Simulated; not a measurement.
Reactions of C₂H₄BBrO (`BrB1CCO1`).

Calculated with an electronic-structure code (gas phase, PBE0-D4/def2-TZVP geometries, no zero-point term in ΔE). CCSD(T)/CBS is the MP2 limit (def2-TZVPP, def2-QZVPP) plus CCSD(T) − MP2 in def2-TZVPP, frozen cores. This one scheme is used for every species, atoms too. No spin–orbit coupling; open shells (•) take unrestricted orbitals. Spin–orbit coupling would lower the free atoms: a little for B, C, O; clearly for Br. Bonds to Br, Zn are less sure, by a few kJ/mol each and by 10 to 20 or more in all where they break to atoms, as the def2 sets lack core-valence functions. Scalar relativity is left out up to krypton. One conformer a species, not always the lowest.

Q: Order these by ΔE at CCSD(T)/CBS, lowest first. (An estimate is asked.)
A. `BrB1CCO1` → `OB1CC1Br`
B. `BrB1CCO1` + NH₃ → `NB1CCO1` + HBr
C. `BrB1CCO1` → B• + Br• + 2 C• + 4 H• + O•
D. `BrB1CCO1` + H₂ → `B1CCO1` + HBr
E. `BrB1CCO1` + `[ZnH][Br]` → `B1CCO1` + `[Br][Zn][Br]`
F. `BrB1CCO1` → `B/C(Br)=C/O`
G. `BrB1CCO1` + HCl → `ClB1CCO1` + HBr

A: E (-0.62 eV), B (-0.21 eV), G (-0.07 eV), D (+0.70 eV), A (+1.56 eV), F (+2.44 eV), C (+38.02 eV).

Largest T1 diagnostic: 0.014, for `B1CCO1`.

Wall times of runs on species here (2 to 11 atoms): PBE0-D4/def2-TZVPP single point (12 runs), 0.05 to 4 s each; CCSD(T)/def2-TZVPP single point (10 runs), 0.1 s to 2.6 min each. They ran on 2 to 4 threads of various AMD EPYC, Arm Neoverse and Intel Xeon processors (where recorded). Some hosts were shared with other jobs. The program was a development build.
